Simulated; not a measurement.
Computed with an electronic-structure code on PBE0-D4/def2-TZVP structures; ΔE is electronic, products minus reactants. CCSD(T)/CBS adds triple-zeta CCSD(T) − MP2 to the extrapolated MP2 energy (def2 sets, frozen cores). DFT in def2-TZVPP. B3LYP here is the variant with VWN-RPA as its local correlation; programs differ in this. For Ge outer-core shells are correlated without core-valence functions, which leaves a few kJ/mol of doubt a bond. Scalar relativity is left out up to krypton. One conformer a species, not always the lowest.

`CC1(O)CC1` + `O[SiH2][S][GeH3]` → `CO[SiH2][S][GeH3]` + `OC1CC1`  (substitution at a C–C bond)

`CC1(O)CC1`:

Z-matrix (Å, degrees):
```
C
C 1 1.501
H 1 1.093 2 110.3
H 1 1.095 2 110.9 3 119.8
H 1 1.092 2 111.1 3 -120.4
O 2 1.400 1 114.3 3 -57.1
C 2 1.486 1 120.3 3 84.0
C 2 1.498 1 120.1 3 155.6
H 6 0.962 2 108.0 1 -68.6
H 7 1.083 2 118.4 1 1.4
H 7 1.082 2 116.4 1 -142.8
H 8 1.084 2 118.6 1 -2.1
H 8 1.083 2 117.0 1 143.3
```

`O[SiH2][S][GeH3]`:

Cartesian coordinates in Å:
```
O 0.787 2.147 0.802
Si 1.081 0.535 0.886
S 1.090 -0.421 -1.020
Ge -1.022 -1.127 -1.026
H 0.028 2.438 0.294
H 0.060 -0.150 1.725
H 2.431 0.414 1.473
H -1.308 -1.583 -2.462
H -1.193 -2.286 -0.035
H -1.954 0.034 -0.637
```

`CO[SiH2][S][GeH3]`:

```xyz
13

C     1.674   -1.128    0.805
O     0.892   -0.575   -0.230
Si   -0.642   -1.062   -0.557
S    -1.563    0.414   -1.756
Ge   -1.069    2.147   -0.439
H     2.064   -2.111    0.522
H     1.101   -1.233    1.733
H     2.516   -0.461    0.990
H    -0.681   -2.329   -1.332
H    -1.348   -1.247    0.741
H     0.332    2.676   -0.770
H    -1.144    1.696    1.028
H    -2.132    3.213   -0.734
```

`OC1CC1`:

Cartesian coordinates in Å:
```
O 0.888 -1.185 0.873
C 0.641 -0.144 -0.018
C -0.709 -0.023 -0.651
C -0.289 0.911 0.453
H 0.985 -1.996 0.366
H 1.502 0.170 -0.605
H -0.778 0.359 -1.662
H -1.435 -0.785 -0.395
H -0.070 1.943 0.211
H -0.734 0.750 1.427
```

```json
{"level": "B3LYP-D4", "ΔE (kcal/mol)": "15.3", "difference from CCSD(T)/CBS": "-2.5"}
{"level": "ωB97M-V", "ΔE (kcal/mol)": "16.8", "difference from CCSD(T)/CBS": "-1.0"}
{"level": "r2SCAN", "ΔE (kcal/mol)": "17.1", "difference from CCSD(T)/CBS": "-0.7"}
{"level": "MP2/def2-TZVPP", "ΔE (kcal/mol)": "18.6", "difference from CCSD(T)/CBS": "0.8"}
{"level": "CCSD(T)/def2-TZVPP", "ΔE (kcal/mol)": "17.2", "difference from CCSD(T)/CBS": "-0.6"}
{"level": "HF/def2-QZVPP", "ΔE (kcal/mol)": "14.2", "difference from CCSD(T)/CBS": "-3.6"}
{"level": "MP2/def2-QZVPP", "ΔE (kcal/mol)": "19.0", "difference from CCSD(T)/CBS": "1.2"}
{"level": "SCS-MP2/def2-QZVPP", "ΔE (kcal/mol)": "17.5", "difference from CCSD(T)/CBS": "-0.3"}
{"level": "HF/CBS(def2)", "ΔE (kcal/mol)": "14.2", "difference from CCSD(T)/CBS": "-3.6"}
{"level": "MP2/CBS(def2)", "ΔE (kcal/mol)": "19.2", "difference from CCSD(T)/CBS": "1.4"}
{"level": "CCSD(T)/CBS", "ΔE (kcal/mol)": "17.8", "difference from CCSD(T)/CBS": "0"}
```

Largest T1 diagnostic among the species: 0.012.

In def2-TZVPP, CCSD(T) changes the Hartree–Fock value by +2.9 kcal/mol (the triples alone add +0.3 kcal/mol) and MP2 changes it by +4.4 kcal/mol.

CCSD(T)/CBS has its own doubt, a few kJ/mol and more with outer-core shells, so smaller differences from it don't rank the levels.

Wall times of runs on species here (10 to 13 atoms): PBE0-D4/def2-TZVPP single point (4 runs), 1.1 to 2.7 s each on 2 to 4 threads, plus one NVIDIA H100 GPU for one of the runs; B3LYP-D4/def2-TZVPP single point (4 runs), 1.9 to 4.3 s each on 2 to 4 threads, plus one NVIDIA H100 GPU for one of the runs; wB97M-V/def2-TZVPP single point (4 runs), 4.1 to 11 s each on 2 to 4 threads, plus one NVIDIA H100 GPU for one of the runs; MP2/def2-QZVPP single point (4 runs), 7 to 28 s each on 2 to 4 threads, plus one NVIDIA H100 GPU for one of the runs; CCSD(T)/def2-TZVPP single point (4 runs), 7 s to 3.2 min each on 2 to 4 threads, plus one NVIDIA H100 GPU for one of the runs; PBE0-D4/def2-TZVP vibrational analysis, 50 s on 4 threads. They ran on various AMD EPYC, Arm Neoverse and Intel Xeon processors. The hosts and some GPUs were shared with other jobs. The program was a development build.
